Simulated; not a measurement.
```yaml
crystal:
  periodic: [false, false, false]
  atoms:
    - {symbol: Cu, position_ang: [0.114008, -0.111903, -2.365763]}
    - {symbol: C, position_ang: [0.026198, -0.026164, -0.519799]}
    - {symbol: N, position_ang: [0.666199, 0.854612, 0.318656]}
    - {symbol: C, position_ang: [1.550353, 1.905162, -0.155412]}
    - {symbol: C, position_ang: [0.353049, 0.610582, 1.647660]}
    - {symbol: C, position_ang: [-0.509827, -0.455395, 1.657021]}
    - {symbol: N, position_ang: [-0.694707, -0.826538, 0.333392]}
    - {symbol: C, position_ang: [-1.538607, -1.917846, -0.121550]}
    - {symbol: H, position_ang: [1.149644, 2.905994, 0.103558]}
    - {symbol: H, position_ang: [2.563608, 1.793326, 0.279956]}
    - {symbol: H, position_ang: [1.612585, 1.811697, -1.257061]}
    - {symbol: H, position_ang: [0.762497, 1.204466, 2.470723]}
    - {symbol: H, position_ang: [-0.997852, -0.971150, 2.489850]}
    - {symbol: H, position_ang: [-1.460195, -1.957236, -1.225408]}
    - {symbol: H, position_ang: [-1.198593, -2.883238, 0.304286]}
    - {symbol: H, position_ang: [-2.595872, -1.744726, 0.163639]}
    - {symbol: F, position_ang: [0.197530, -0.191651, -4.123747]}
basis:
  gaussian: {orbitals: def2-TZVPD}
total_charge: -1
magnetization: {spin_polarized: true, initial_magnetization: 1}
hamiltonian: {xc: pbe0, dispersion: d4}
scf: {omitted_lower_state_checks: [starts]}
output: {orbitals: {seedname: orbitals}}
```

```sh
$ dft run in.yaml --threads 4 --pin off --events-out ev --progress --plain --max-ram 4787MiB
```

Question: Does this run fit into the memory that it is given?

Answer: No. It has 419 basis functions, and the program plans for 6 GiB where 5 GiB are given.

Cost: the PBE0-D4/def2-TZVPD single point behind this (17 atoms in its input) lasted 9 s of wall time on 4 threads of Intel Xeon Platinum 8259CL. The host was shared, so the time is rough. The program was a development build.
